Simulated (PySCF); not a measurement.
The multiplicity was assumed; other spin states weren't computed. The geometry has D3h symmetry (within 0.05 Å) and had no frequency check at the DFT level, so a distortion to lower symmetry isn't ruled out.

B3LYP has the VWN-RPA correlation part, as in Gaussian. Delta-SCF ions had no search for a lower state. Excitations are Tamm–Dancoff values on a coarser integration grid. The basis has no diffuse functions, so Rydberg states are missing or too high.

Z-matrix (Å, degrees):
```
Zn
O 1 1.8126
O 1 1.8126 2 145.64
Zn 3 1.8126 1 94.36 2 0.00
O 4 1.8126 3 145.63 1 0.00
Zn 5 1.8126 4 94.37 3 0.00
```
Charge 0, spin multiplicity 1.

### Question
Predict the total energy, S1 excitation (TDA), dipole moment, vertical ionisation energy (Delta-SCF) and T1 excitation (TDA) from B3LYP-D3(BJ)/def2-SVP // PBE0-D3(BJ)/def2-SVP in PySCF 2.14.0.

### Answer

* **total energy**: -5563.0910 Ha
* **S1 excitation (TDA)**: 3.22 eV
* **dipole moment**: 0.00 D
* **vertical ionisation energy (Delta-SCF)**: 9.13 eV
* **T1 excitation (TDA)**: 2.98 eV
